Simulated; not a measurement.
The numbers below are computed, except where a source is named.
Bk-, configuration [Rn] 5f10 7s2.

Code: a radial shooting solver on a logarithmic mesh with Libxc functionals. Model: scalar-relativistic Kohn-Sham, LDA (Slater exchange, Perdew-Wang correlation), spin-unpolarised, spherical densities, finite nucleus; Fermi nuclear charge, rms radius 5.82 fm (estimated from 0.836 A^(1/3) + 0.57 fm); hard spherical wall at 2.5 bohr.

Energy parts (eV):
part                       energy
total                  -871350.17
kinetic                1049014.41
electron-nucleus      -2234679.34
Hartree                 328144.90
exchange-correlation    -13830.13

Orbitals (lengths in bohr, moments of r in powers of bohr; r(max) is where P^2 peaks):
| orbital | occ. | eigenvalue (eV) | <1/r> | r(max) |
|---|---|---|---|---|
| 1s | 2 | -131895.4 | 135.1 | 0.007367 |
| 2s | 2 | -25123.85 | 31.90 | 0.04447 |
| 2p | 6 | -20469.98 | 25.85 | 0.03858 |
| 3s | 2 | -6401.003 | 11.70 | 0.1263 |
| 3p | 6 | -5124.881 | 10.02 | 0.1304 |
| 3d | 10 | -4102.416 | 9.235 | 0.1068 |
| 4s | 2 | -1631.522 | 5.125 | 0.2804 |
| 4p | 6 | -1215.524 | 4.444 | 0.3023 |
| 4d | 10 | -826.8916 | 4.012 | 0.3049 |
| 4f | 14 | -425.9569 | 3.674 | 0.2618 |
| 5s | 2 | -322.7847 | 2.351 | 0.5747 |
| 5p | 6 | -191.2111 | 2.003 | 0.6421 |
| 5d | 10 | -62.0739 | 1.655 | 0.7223 |
| 6s | 2 | -3.5742 | 0.9869 | 1.246 |
| 6p | 6 | 28.7245 | 0.8636 | 1.471 |
| 5f | 10 | 51.6472 | 1.109 | 0.9404 |
| 6d | 0 | 67.8140 | 0.8215 | 1.689 |
| 7s | 2 | 105.3065 | 0.9311 | 1.939 |
| 6f | 0 | 123.6019 | 0.9823 | 1.879 |
| 7p | 0 | 143.1390 | 0.9633 | 2.006 |

The highest occupied level is 7s at 105.31 eV. The configuration is held as typed, so some empty levels lie below it. The electron density at the nucleus is 1.05e+07 e/bohr^3 (large components only). Summed over all electrons, <r^2> = 53.74 bohr^2, which gives a Langevin (diamagnetic) susceptibility term of -42.6 x 10^-6 cm^3/mol. The density falls to 0.001 e/bohr^3 at r = 2.46 bohr.

The calculation behind this took 0.23 s (wall time) on one thread (processor not recorded).
